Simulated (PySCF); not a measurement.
Predicted microwave data (B3LYP/def2-SVPD in PySCF (dipole) on a GFN2-xTB geometry, gas phase) for one isomer of C3H11NOSi2:

* Rotational constants: A = 3550, B = 849.6, C = 737.1 MHz
* Dipole components: |μa| = 0.47 D, |μb| = 1.61 D, |μc| = 0.76 D
* Inertial defect: -51.59 u·Å²
* κ: -0.92

Question: Which structure is it? (One computed conformer of each.)
A. `[NH2:1][Si@@H:2]([O:3][SiH3:4])[CH:5]1[CH2:6][CH2:7]1` with H–N1–Si2–O3 46° and -174°, N1–Si2–O3–Si4 30°, N1–Si2–C5–C6 148°
B. `[CH3:1][NH:2][SiH2:3][C:4](=[O:5])[SiH2:6][CH3:7]` with C1–N2–Si3–C4 -60°, N2–Si3–C4–O5 37°, Si3–C4–Si6–C7 -46°
C. `[CH2:1]=[CH:2][CH2:3][Si@@H:4]([OH:5])[SiH2:6][NH2:7]` with C1–C2–C3–Si4 -101°, C2–C3–Si4–O5 -56°, C3–Si4–O5–H -52°, C3–Si4–Si6–N7 -165°, Si4–Si6–N7–H 45° and -177°
D. `[CH3:1][O:2][SiH2:3]/[CH:4]=[CH:5]/[SiH2:6][NH2:7]` with C1–O2–Si3–C4 -57°, O2–Si3–C4–C5 155°, C4–C5–Si6–N7 160°, C5–Si6–N7–H -47° and 175°

Answer: B. It is CN[SiH2]C(=O)[SiH2]C, a near-prolate asymmetric top, point group C1. The candidates at the same level (rigid rotor, commonest isotopes):

```json
{"SMILES": "N[Si@@H](O[SiH3])C1CC1", "A (MHz)": "3211", "B (MHz)": "961.5", "C (MHz)": "807.5", "μa (D)": "0.64", "μb (D)": "0.97", "μc (D)": "0.34", "Δ (u·Å²)": "-57.12", "point group": "C1", "rotor": "asymmetric top"}
{"SMILES": "CN[SiH2]C(=O)[SiH2]C", "A (MHz)": "3550", "B (MHz)": "849.6", "C (MHz)": "737.1", "μa (D)": "0.47", "μb (D)": "1.61", "μc (D)": "0.76", "Δ (u·Å²)": "-51.59", "point group": "C1", "rotor": "near-prolate asymmetric top"}
{"SMILES": "C=CC[Si@@H](O)[SiH2]N", "A (MHz)": "2395", "B (MHz)": "1109", "C (MHz)": "890.9", "μa (D)": "0.48", "μb (D)": "0.89", "μc (D)": "0.64", "Δ (u·Å²)": "-99.56", "point group": "C1", "rotor": "asymmetric top"}
{"SMILES": "CO[SiH2]/C=C/[SiH2]N", "A (MHz)": "4738", "B (MHz)": "560.0", "C (MHz)": "536.1", "μa (D)": "1.09", "μb (D)": "1.45", "μc (D)": "1.33", "Δ (u·Å²)": "-66.41", "point group": "C1", "rotor": "near-prolate asymmetric top"}
```

`C=CC[Si@@H](O)[SiH2]N` has A 33 % too low; `N[Si@@H](O[SiH3])C1CC1` has B 13 % too high; `CO[SiH2]/C=C/[SiH2]N` has B 34 % too low. No structure here is proved a minimum.

Run times: 4 timed runs behind this (TDDFT B3LYP/def2-SVPD; inputs of 18 atoms) needed 85 to 99 s of wall time each, on one thread of Arm Neoverse N1. The hosts were shared, so the times are rough.
